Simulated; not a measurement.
```yaml
crystal:
  periodic: [false, false, false]
  atoms:
    - {symbol: Cu, position_ang: [0.243741, 0.098698, -0.077340]}
    - {symbol: C, position_ang: [0.230138, 0.104461, 1.710582]}
    - {symbol: O, position_ang: [0.207526, 0.102577, 2.851182]}
    - {symbol: S, position_ang: [0.285552, 0.103361, -2.206300]}
    - {symbol: H, position_ang: [-0.966957, -0.409097, -2.278134]}
basis:
  gaussian: {orbitals: pcseg-2, fitting: {mean_field: def2-universal-jkfit}, point_charges: [{charge: 1.00, position_ang: [5.047, -0.911, -0.184]}]}
hamiltonian: {xc: {name: rPW86-PBE}}
scf: {lower_state_search: full}
output: {forces: true}
```

```sh
$ dft run in.yaml --threads 4 --pin off --events-out ev --progress --plain --max-ram 3916MiB
```

Shortened log:

```
Functional definition: rPW86-PBE
562 factors; integrals over basis functions are off by at most 1.2e0 eV
mean field evaluation 1: about -58614.8251 eV, gradient 4.1e1 eV
mean field evaluation 2: about -58614.8244 eV, gradient 4.1e1 eV
mean field evaluation 4: about -58615.8535 eV, gradient 4.1e1 eV
mean field evaluation 8: about -58618.4152 eV, gradient 1.2e0 eV
mean field evaluation 16: about -58618.4193 eV, gradient 1.4e-4 eV
mean field evaluation 32: about -58591.7170 eV, gradient 1.3e2 eV
mean field -58618.41932899 eV, -2154.1871773487 hartree, gradient 6.1e-5 eV, S^2 0.000000; 2 other end points of the search recorded, 0 dependent functions left out
reference -58618.41942506 eV, -2154.1871808793 hartree; 30, 30 occupied and 134, 134 virtual orbitals, 562 factors
Total energy: -58618.41942506 eV, -2154.1871808793 hartree
Atom 0 at     0.243741     0.098698    -0.077340 Å, force    -0.111219     0.002547    -0.422381 eV/Å
Atom 1 at     0.230138     0.104461     1.710582 Å, force    -0.013645     0.041996     0.337741 eV/Å
Atom 2 at     0.207526     0.102577     2.851182 Å, force     0.000292    -0.010962     0.226005 eV/Å
Atom 3 at     0.285552     0.103361    -2.206300 Å, force     0.147598     0.019326    -0.019040 eV/Å
Atom 4 at    -0.966957    -0.409097    -2.278134 Å, force     0.006778    -0.046684    -0.041839 eV/Å
Dipole moment:    -0.337471    -0.018257     0.616043 e Å
```

Hardware: 4 threads of Arm Neoverse V2 on a shared host. Wall time 3.7 s.
